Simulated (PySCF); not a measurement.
A series of related molecules.

All values: PBE0/pcSseg-1 (PySCF) at GFN2-xTB geometries, gas phase, one conformer each.

(1) Rank by the highest IAO charge on any atom, lowest value first.
A. `[SiH2](S[Si@H](C=C)N(C)C)N`
B. `C=C[Si@@H]1N(C)C[Si@@H]1N`
C. `C=C[Si@@H]([SiH2]N)N(C)C=O`
D. `C=C[Si@@H](O[SiH2]N)N(C)C`

(2) Rank by dipole moment, lowest first.
A. `[CH2:1]=[CH:2][Si@@H:3]([SiH2:4][NH2:5])[N:6]([CH3:7])[CH3:8]` with C1–C2–Si3–Si4 161°, C2–Si3–Si4–N5 -77°, Si3–Si4–N5–H 46° and -175°, C2–Si3–N6–C7 -37°
B. `[CH2:1]=[CH:2][Si@@H:3]([SiH2:4][NH2:5])[N:6]([CH3:7])[CH:8]=[O:9]` with C1–C2–Si3–Si4 23°, C2–Si3–Si4–N5 148°, Si3–Si4–N5–H 34° and 173°, C2–Si3–N6–C7 -9°, Si3–N6–C8–O9 0°
C. `[CH2:1]=[CH:2][Si@@H:3]([SiH2:4][NH2:5])[N:6]([CH3:7])[SiH3:8]` with C1–C2–Si3–Si4 15°, C2–Si3–Si4–N5 -79°, Si3–Si4–N5–H 67° and -69°, C2–Si3–N6–C7 78°
D. `[CH2:1]=[CH:2][Si@@H:3]([S:4][SiH2:5][NH2:6])[N:7]([CH3:8])[CH3:9]` with C1–C2–Si3–S4 103°, C2–Si3–S4–Si5 -54°, Si3–S4–Si5–N6 -167°, S4–Si5–N6–H -26° and -170°, C2–Si3–N7–C8 -155°
E. `[CH2:1]=[CH:2][Si@@H:3]([N:4]([CH3:5])[CH3:6])[Si@H:7]([NH2:8])[PH2:9]` with C1–C2–Si3–N4 154°, C2–Si3–N4–C5 157°, C2–Si3–Si7–N8 -61°, Si3–Si7–N8–H -170° and 47°, Si3–Si7–P9–H 99° and -168°

Answers

(1) C (+0.713 e), B (+0.731 e), A (+0.955 e), D (+1.236 e).

(2) A (1.06 D), D (1.25 D), C (1.58 D), E (2.31 D), B (2.86 D).

All values together:

```csv
SMILES,change,formula,μ (D),HOMO (eV),LUMO (eV),lowest IAO charge (e),highest IAO charge (e),lowest Hirshfeld charge (e),highest Hirshfeld charge (e)
C=C[Si@@H]([SiH2]N)N(C)C,parent,C4H14N2Si2,1.06,-5.95,-0.83,-0.839 (N),+0.733 (Si),-0.324 (N),+0.301 (Si)
C=C[Si@@H](S[SiH2]N)N(C)C,S inserted into a Si-Si bond,C4H14N2SSi2,1.25,-6.39,-0.53,-0.845 (N),+0.955 (Si),-0.319 (N),+0.356 (Si)
C=C[Si@@H]1N(C)C[Si@@H]1N,ring closed by a new C-Si bond,C4H12N2Si2,1.46,-6.05,-0.68,-0.822 (N),+0.731 (Si),-0.318 (N),+0.304 (Si)
C=C[Si@@H]([SiH2]N)N(C)[SiH3],C replaced by Si,C3H14N2Si3,1.58,-6.55,-0.58,-0.836 (N),+0.744 (Si),-0.321 (N),+0.341 (Si)
C=C[Si@@H](N(C)C)[Si@H](N)P,H on Si replaced by PH2,C4H15N2PSi2,2.31,-6.23,-0.58,-0.840 (N),+0.740 (Si),-0.320 (N),+0.292 (Si)
C=C[Si@@H](O[SiH2]N)N(C)C,O inserted into a Si-Si bond,C4H14N2OSi2,1.62,-6.25,-0.30,-0.880 (O),+1.236 (Si),-0.325 (N),+0.435 (Si)
C=C[Si@@H]([SiH2]N)N(C)C=O,CH2 replaced by C=O,C4H12N2OSi2,2.86,-7.02,-0.49,-0.839 (N),+0.713 (Si),-0.324 (N),+0.302 (Si)
```

Conformers: `[CH2:1]=[CH:2][Si@@H:3]([SiH2:4][NH2:5])[N:6]([CH3:7])[CH3:8]` with C1–C2–Si3–Si4 161°, C2–Si3–Si4–N5 -77°, Si3–Si4–N5–H 46° and -175°, C2–Si3–N6–C7 -37°; `[CH2:1]=[CH:2][Si@@H:3]([S:4][SiH2:5][NH2:6])[N:7]([CH3:8])[CH3:9]` with C1–C2–Si3–S4 103°, C2–Si3–S4–Si5 -54°, Si3–S4–Si5–N6 -167°, S4–Si5–N6–H -26° and -170°, C2–Si3–N7–C8 -155°; `[CH2:1]=[CH:2][Si@@H:3]1[N:4]([CH3:5])[CH2:6][Si@@H:7]1[NH2:8]` with C1–C2–Si3–N4 -153°, C6–Si7–N8–H -58° and 81°, C2–Si3–N4–C5 64°, Si3–N4–C6–Si7 9°, N4–C6–Si7–N8 109°, C2–Si3–Si7–C6 111°; `[CH2:1]=[CH:2][Si@@H:3]([SiH2:4][NH2:5])[N:6]([CH3:7])[SiH3:8]` with C1–C2–Si3–Si4 15°, C2–Si3–Si4–N5 -79°, Si3–Si4–N5–H 67° and -69°, C2–Si3–N6–C7 78°; `[CH2:1]=[CH:2][Si@@H:3]([N:4]([CH3:5])[CH3:6])[Si@H:7]([NH2:8])[PH2:9]` with C1–C2–Si3–N4 154°, C2–Si3–N4–C5 157°, C2–Si3–Si7–N8 -61°, Si3–Si7–N8–H -170° and 47°, Si3–Si7–P9–H 99° and -168°; `[CH2:1]=[CH:2][Si@@H:3]([O:4][SiH2:5][NH2:6])[N:7]([CH3:8])[CH3:9]` with C1–C2–Si3–O4 152°, C2–Si3–O4–Si5 43°, Si3–O4–Si5–N6 157°, O4–Si5–N6–H -39° and 180°, C2–Si3–N7–C8 -156°; `[CH2:1]=[CH:2][Si@@H:3]([SiH2:4][NH2:5])[N:6]([CH3:7])[CH:8]=[O:9]` with C1–C2–Si3–Si4 23°, C2–Si3–Si4–N5 148°, Si3–Si4–N5–H 34° and 173°, C2–Si3–N6–C7 -9°, Si3–N6–C8–O9 0°.

Q: Give the shifts from the parent, `C=C[Si@@H]([SiH2]N)N(C)C`.

A: 
| SMILES | change in μ (D) | change in HOMO (eV) | change in LUMO (eV) |
| --- | --- | --- | --- |
| C=C[Si@@H](S[SiH2]N)N(C)C | +0.19 | -0.44 | +0.30 |
| C=C[Si@@H]1N(C)C[Si@@H]1N | +0.40 | -0.10 | +0.15 |
| C=C[Si@@H]([SiH2]N)N(C)[SiH3] | +0.52 | -0.60 | +0.25 |
| C=C[Si@@H](N(C)C)[Si@H](N)P | +1.25 | -0.28 | +0.25 |
| C=C[Si@@H](O[SiH2]N)N(C)C | +0.56 | -0.30 | +0.53 |
| C=C[Si@@H]([SiH2]N)N(C)C=O | +1.80 | -1.07 | +0.34 |

Cost: 7 timed runs behind this (PBE0/pcSseg-1 NMR shielding; inputs of 20 to 24 atoms) took 74 s to 2.5 min of wall time each (median 99 s), on one thread of Arm Neoverse N1. The hosts were shared with other jobs, which can slow a run.
